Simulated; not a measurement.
Someone meant to run the program with PBE/STO-3G on BCl₃, charge -1, doublet, at a GFN2-xTB geometry (a state made from the parent by changing its charge; the spin is typed, not shown lowest) (a gas-phase anion, which may not be bound at this level).

Input for the program:
Input:
```yaml
crystal:
  periodic: [false, false, false]
  atoms:
    - {symbol: B, position_ang: [0.00409589, 0.01392452, 0.00870572]}
    - {symbol: Cl, position_ang: [1.75461390, -0.24874663, -0.43087965]}
    - {symbol: Cl, position_ang: [-0.68171649, -0.74958120, 1.51644082]}
    - {symbol: Cl, position_ang: [-1.07410209, 0.99423238, -1.08812167]}
basis:
  gaussian:
    orbitals: STO-3G
hamiltonian:
  xc: pbe
total_charge: -1
magnetization: {spin_polarized: true, initial_magnetization: 3}
```

Output, abridged:

```
Functional definition: PBE
358 factors; integrals over basis functions are off by at most 2.3e-5 eV
mean field evaluation 1: about -37800.3115 eV, gradient 2.8e0 eV
mean field evaluation 2: about -37800.4073 eV, gradient 1.2e0 eV
mean field evaluation 4: about -37799.8748 eV, gradient 5.5e0 eV
mean field evaluation 8: about -37800.4234 eV, gradient 4.4e-2 eV
mean field evaluation 16: about -37800.4234 eV, gradient 4.6e-4 eV
mean field evaluation 32: about -37800.0388 eV, gradient 8.9e-3 eV
mean field evaluation 64: about -37800.0564 eV, gradient 2.0e-5 eV
mean field evaluation 96: about -37800.0724 eV, gradient 3.1e0 eV
mean field -37800.42339449 eV, -1389.1399377004 hartree, gradient 1.7e-6 eV, S^2 3.751816; 10 other end points of the search recorded, 0 dependent functions left out
reference -37800.42341110 eV, -1389.1399383106 hartree; 30, 27 occupied and 2, 5 virtual orbitals, 358 factors
Total energy: -37800.42341110 eV, -1389.1399383106 hartree
```

**Question.** What went wrong, and how is it mended?

**Answer.** 3 unpaired electrons were typed, another state of the same parity. The run ends without an error, but with the wrong result: -1389.13994 Eh against -1389.48893 Eh for the correct input (219.0 kcal/mol). Signs: <S^2> 3.75 in place of 0.75. Mend: 1.
```diff
 total_charge: -1
-magnetization: {spin_polarized: true, initial_magnetization: 3}
+magnetization: {spin_polarized: true, initial_magnetization: 1}
```
